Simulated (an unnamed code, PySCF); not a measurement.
This PySCF input computes a B3LYP/def2-TZVPD energy:

```python
from pyscf import gto, scf, dft

mol = gto.M(
    atom='''
    C    -0.00000000   -0.00000000   -1.94831721
    C    -0.00000000   -0.00000000   -0.64335194
    C     0.00000000    0.00000000    0.64335194
    C     0.00000000    0.00000000    1.94831721
    ''',
    basis='def2-tzvpd',
    charge=0,
    spin=2,
    symmetry='D2h',
    verbose=4,
)

mf = dft.UKS(mol, xc='b3lyp').density_fit(auxbasis='def2-universal-jkfit')
mf.grids.level = 3
mf.conv_tol = 1e-9
mf.max_cycle = 100
mf.max_memory = 1500
mf.kernel()
if not mf.converged:
    mf = mf.newton()
    mf.kernel(mf.make_rdm1())
mf.analyze()
```

**Question.** Write the same calculation for the unnamed code and say what it gives.

**Answer.** 
Unnamed-code input:
```yaml
crystal:
  periodic: [false, false, false]
  atoms:
    - {symbol: C, position_ang: [-0.00000000, -0.00000000, -1.94831721]}
    - {symbol: C, position_ang: [-0.00000000, -0.00000000, -0.64335194]}
    - {symbol: C, position_ang: [0.00000000, 0.00000000, 0.64335194]}
    - {symbol: C, position_ang: [0.00000000, 0.00000000, 1.94831721]}
basis:
  gaussian:
    orbitals: def2-TZVPD
hamiltonian:
  xc: {name: B3LYP}
magnetization: {spin_polarized: true, initial_magnetization: 2}
output: {forces: true}
```
It gives -152.14929 Eh, and PySCF -152.14926 Eh, a difference of 0.03 mEh, from the treatment of integrals and grids.
